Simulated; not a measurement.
Complexes of Cu with 10 d electrons: r2SCAN-D4/def2-TZVP single points on relaxed structures, gas phase. Core potentials for I, no spin–orbit coupling. Binding counts from free atoms in the multiplicity of their measured ground term, without zero-point energy. Names give formal oxidation states. A dash marks a value that wasn't run or was left out as unsound. The structures are stationary points that may keep the symmetry of their start. Remarks come from the PBE and PBE0 runs and from stability tests at other levels; not every state was tested. HOMO above LUMO (over both spins in singlets and doublets, within one spin in higher multiplets; at PBE or PBE0), or a gap under 0.15 eV within one spin, warns that the state may not be the lowest or that an electron is smeared out.

```
                 species  atoms    state            geometry  HOMO (eV)  LUMO (eV)  gap (eV)  vertical IE (eV)  vertical triplet (eV)  binding per atom (eV)  point group (within 0.1 Å)                                                                                                            remarks
  Cu(IMe)(CN) (C6H8CuN3)     18  singlet     PBE-D4/def2-SVP      -5.49      -1.66      3.83                 –                   4.03                   4.47                         C2v  gap within one spin near zero at PBE or PBE0 (+1 doublet), gap within one spin near zero at PBE or PBE0 (triplet)
   [Cu(NH3)2]+ (CuN2H6⁺)      9  singlet   PBE0-D4/def2-TZVP     -10.35      -5.26      5.10             14.40                   4.77                      –                           –                                                                                                                  –
  Cu(AsMe3)H (C3H10AsCu)     15  singlet     PBE-D4/def2-SVP      -4.76      -0.61      4.15                 –                   4.18                   3.51                         C3v                                                                                                                  –
  Cu(CNMe)Cl (C2H3ClCuN)      8  singlet  r2SCAN-D4/def2-SVP      -5.99      -1.98      4.01              9.08                   4.40                   3.98                         C3v                                                          gap within one spin near zero at PBE or PBE0 (+1 doublet)
     Cu(CO)(CN) (CuC2NO)      5  singlet    PBE0-D4/def2-SVP      -7.38      -3.86      3.52             10.48                   3.85                   5.00                         C∞v                                                                                                                  –
Cu(NCMe)(NH2) (C2H5CuN2)     10  singlet     PBE-D4/def2-SVP      -4.00      -1.41      2.59              6.96                   3.60                   3.88                           –                                                             gap within one spin near zero at PBE or PBE0 (triplet)
  Cu(IH)(SH) (C3H5CuN2S)     12  singlet  r2SCAN-D4/def2-SVP      -4.31      -1.30      3.02                 –                   3.62                   4.14                          Cs                                                                                                                  –
       Cu(NH3)I (CuINH3)      6  singlet    PBE-D4/def2-TZVP      -5.09      -1.19      3.90              8.05                   4.04                   2.93                         C3v  gap within one spin near zero at PBE or PBE0 (+1 doublet), gap within one spin near zero at PBE or PBE0 (triplet)
      [Cu(N2)2]+ (CuN4⁺)      5  singlet     PBE-D4/def2-SVP     -13.09      -8.59      4.50             17.19                   5.11                      –                         D∞h                                                                                                                  –
    Cu(IMe)F (C5H8CuFN2)     17  singlet     PBE-D4/def2-SVP      -4.89      -1.19      3.70                 –                   3.84                   4.29                           –                                                                                                                  –
```

The gap (eV) runs from 2.59 (Cu(NCMe)(NH2)) to 5.10 ([Cu(NH3)2]+). The vertical IE (eV) runs from 6.96 (Cu(NCMe)(NH2)) to 17.19 ([Cu(N2)2]+). The vertical triplet (eV) runs from 3.60 (Cu(NCMe)(NH2)) to 5.11 ([Cu(N2)2]+).

Wall time of the runs, where recorded: PBE0-D4/def2-TZVP single point (10 runs, 5 to 18 atoms), 2.2 to 28 s each on 2 to 4 threads, plus one NVIDIA H100 GPU for one of the runs; PBE-D4/def2-TZVP relaxation (6 atoms), 4.2 s on 4 threads; PBE0-D4/def2-SVP relaxation (5 atoms), 5 s on 4 threads; r2SCAN-D4/def2-TZVP single point (28 runs, 5 to 18 atoms), 1.9 s to 2 min each on 2 to 4 threads, plus one NVIDIA H100 GPU for 2 of the runs; PBE-D4/def2-SVP relaxation (5 runs, 5 to 18 atoms), 6.5 to 16 s each on 2 to 4 threads, plus one NVIDIA H100 GPU for one of the runs; PBE0-D4/def2-TZVP relaxation (9 atoms), 18 s on 2 threads; r2SCAN-D4/def2-SVP relaxation (2 runs, 8 to 12 atoms), 15 to 73 s each on 4 threads. They ran on 2 to 4 threads of various AMD EPYC, Arm Neoverse and Intel Xeon processors, plus one NVIDIA H100 GPU for 4 of the runs. Launch command of the longest: `dft run in.yaml --threads 4 --pin off --events-out ev --progress --plain --max-ram 3916MiB`. The times give a sense of scale, and aren't a controlled comparison. The hosts and some GPUs were shared, so the times are rough. The program was a development build.
